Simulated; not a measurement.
Ac3+, 86 electrons, occupied as [Rn].

Calculated with a radial shooting solver on a logarithmic mesh with Libxc functionals: scalar-relativistic Kohn-Sham, PBEsol, spin-polarised, spherical densities, point nucleus.

Energy parts (eV):
| part | energy |
|---|---|
| total | -699228.50 |
| kinetic | 812416.93 |
| electron-nucleus | -1759993.58 |
| Hartree | 260261.72 |
| exchange-correlation | -11913.58 |

Orbitals (lengths in bohr, moments of r in powers of bohr; <r^-3> diverges for s and p1/2; r(max) is where P^2 peaks):
| orbital | occ. | eigenvalue (eV) | <r^-3> | <r^4> | r(max) |
|---|---|---|---|---|---|
| 1s | 2 | -107111.7 | - | 2.327e-07 | 0.008605 |
| 2s | 2 | -19791.88 | - | 0.00003240 | 0.05077 |
| 2p | 6 | -16617.53 | 41320 | 0.00002866 | 0.04303 |
| 3s | 2 | -4951.859 | - | 0.001148 | 0.1435 |
| 3p | 6 | -4063.384 | 9893 | 0.001340 | 0.1455 |
| 3d | 10 | -3254.925 | 1131 | 0.001032 | 0.1188 |
| 4s | 2 | -1246.596 | - | 0.02371 | 0.3203 |
| 4p | 6 | -956.1261 | 2552 | 0.03257 | 0.3410 |
| 4d | 10 | -651.1034 | 263.8 | 0.04161 | 0.3446 |
| 4f | 14 | -322.8607 | 57.69 | 0.05185 | 0.3019 |
| 5s | 2 | -284.7549 | - | 0.4561 | 0.6735 |
| 5p | 6 | -197.0324 | 573.2 | 0.7579 | 0.7484 |
| 5d | 10 | -102.0203 | 46.68 | 1.681 | 0.8568 |
| 6s | 2 | -62.2669 | - | 11.20 | 1.458 |
| 6p | 6 | -41.2899 | 94.22 | 24.60 | 1.736 |

The highest occupied level is 6p at -41.290 eV. For comparison, the ionisation energy in NIST's Atomic Spectra Database is 45 eV (semi-empirical). In exact Kohn-Sham theory the highest level is minus the ionisation energy, but local and semilocal functionals leave it too shallow, through self-interaction and a potential that decays too fast; potentials with the right tail come closer.

Beside tabulated values, note that scalar-relativistic runs lack spin-orbit coupling.

Run time: the calculation behind this took 0.42 s of wall time on one thread (processor not recorded).
